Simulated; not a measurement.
Consider the formal hydrolysis of a C–C bond: `[AlH2][CH2]C(Cl)Cl` + H₂O → `OC(Cl)Cl` + `[CH3][AlH2]`.

Calculated with an electronic-structure code (gas phase, PBE0-D4/def2-TZVP geometries, no zero-point term in ΔE). CCSD(T)/CBS is the MP2 limit (def2-TZVPP, def2-QZVPP) plus CCSD(T) − MP2 in def2-TZVPP, frozen cores. This one scheme is used for every species. Functionals use def2-TZVPP. One conformer a species, not always the lowest. Close contacts that the SMILES don't draw, and that count in the energies: Cl···Al 2.53 Å in `[AlH2][CH2]C(Cl)Cl`.

```
         level  ΔE (eV)
     r2SCAN-D4     0.43
       ωB97X-V     0.41
       ωB97M-V     0.45
        B2PLYP     0.38
MP2/def2-TZVPP     0.58
 HF/def2-QZVPP     0.21
MP2/def2-QZVPP     0.61
CCSD/CBS(def2)     0.51
```

Problem. What does CCSD(T)/CBS give? (An estimate is asked.)

Solution. The program gave: +0.55 eV. The listed levels differ from it by -0.12, -0.14, -0.10, -0.17, 0.03, -0.34, 0.06, -0.04 eV.

Largest T1 diagnostic among the species: 0.010.

The D4 term adds +0.12 eV with B3LYP and +0.07 eV with PBE0; it sums over pairs of atoms, weighted by their polarisabilities, and B3LYP, whose exchange is more repulsive, gets the larger term. In def2-TZVPP, CCSD(T) changes the Hartree–Fock value by +0.30 eV (the triples alone add +0.04 eV) and MP2 changes it by +0.38 eV. From PBE to PBE0 (25 % exact exchange), in def2-TZVPP and without D4, ΔE moves by +0.03 eV.

B3LYP here is the variant with VWN-RPA as its local correlation; programs differ in this.

CCSD(T)/CBS has its own doubt, a few kJ/mol and more with outer-core shells, so smaller differences from it don't rank the levels.

Wall-clock times of runs on species here (3 to 10 atoms): PBE0-D4/def2-TZVPP single point (4 runs), 0.2 to 4 s each on 2 to 4 threads; wB97X-V/def2-TZVPP single point (4 runs), 0.5 to 10 s each on 2 to 4 threads; MP2/def2-QZVPP single point (2 runs), 9.5 to 24 s each on 2 to 4 threads; CCSD(T)/def2-QZVPP single point (2 runs), 1.4 s to 6.2 min each on 2 threads. They ran on Arm Neoverse V1 or Arm Neoverse V2 (where recorded). Some hosts were shared, and the program was a development build.
